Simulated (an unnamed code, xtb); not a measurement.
System: silicon monosulfide, SiS, net charge 0, singlet state. SMILES: [Si]=S

Atoms: Si1, S2. Bonds: Si1-S2.

Optimised bond lengths (Å) and angles (degrees) at several levels: GFN1-xTB with xtb; GFN2-xTB with xtb; HF/def2-TZVP with the unnamed code; PBE0/def2-TZVP with the unnamed code; wB97X-V/def2-TZVP with the unnamed code.

| coordinate | GFN1-xTB | GFN2-xTB | HF/def2-TZVP | PBE0/def2-TZVP | wB97X-V/def2-TZVP |
|---|---|---|---|---|---|
| Si1-S2 | ? | 2.000 | 1.910 | 1.930 | 1.917 |

Task: Fill in the missing entries.

Result: 
- Si1-S2, GFN1-xTB: 1.955
